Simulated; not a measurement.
Pm49+, 12 electrons, occupied as [He] 2s2 2p5.75 3s2 4f0.25 (fractional occupations, a model configuration). Calculated with a radial shooting solver on a logarithmic mesh with Libxc functionals: scalar-relativistic Kohn-Sham, BLYP, spin-polarised, spherical densities, point nucleus; open shells are filled with parallel spins first (spin-orbit coupling, left out, can overturn this in heavy ions).

Radial electron density D(r) = 4 pi r^2 rho(r):

r (bohr),D(r) (e/bohr),spin D(r)
0.00092,2.971,-0.0000652
0.00116,4.370,-0.0000824
0.001463,6.377,-0.0000900
0.001831,9.103,-0.0000634
0.002309,13.00,0.0000610
0.002911,18.29,0.000430
0.003672,25.23,0.00138
0.004593,33.64,0.00352
0.005793,43.98,0.00850
0.007306,55.35,0.0194
0.00914,66.07,0.0413
0.01153,74.98,0.0871
0.01454,79.42,0.176
0.01819,78.13,0.332
0.02293,71.90,0.606
0.02892,64.97,1.03
0.03648,63.74,1.60
0.04563,71.59,2.21
0.05755,84.71,2.70
0.07258,90.06,2.77
0.0908,77.41,2.32
0.1145,50.07,1.51
0.1444,26.01,0.803
0.1807,16.30,0.528
0.2278,13.34,0.647
0.2873,8.493,0.857
0.3624,3.282,0.808
0.4533,0.8842,0.483
0.5717,0.1808,0.156
0.721,0.02389,0.0234
0.902,0.001492,0.00149

D(r) has 2 maxima, at r = 0.0155, 0.0697 bohr, and minima at 0.0337 bohr, inside which lie 2.06 electrons.

Time and hardware: the calculation behind this needed 0.15 s of wall time on one thread (processor not recorded).
